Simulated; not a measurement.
Harmonic frequencies (cm⁻¹) at PBE0-D4/def2-TZVP from the program: 58, 95, 97, 138, 217, 270, 341, 352, 510, 677, 712, 717, 742, 1113, 1178, 1203, 1478, 1491, 1500, 2215, 2347, 3020, 3091, 3135.

Each molecule was computed in one conformer, which needn't be the lowest.

(1) Which molecule is it?
A. `[CH3][GeH]([F])[N]=C=O`
B. `C#[C][GeH2][CH3]`
C. `C[O][GeH]([F])[C]#N`
D. `[OH][GeH]([F])[SiH3]`

Results:

(1) C.

Wall-clock times of runs on species here: PBE0-D4/def2-TZVP vibrational analysis (4 runs), 94 s to 3.3 min each. They ran on 4 threads of various Arm Neoverse and Intel Xeon processors. Shared hosts; development build.
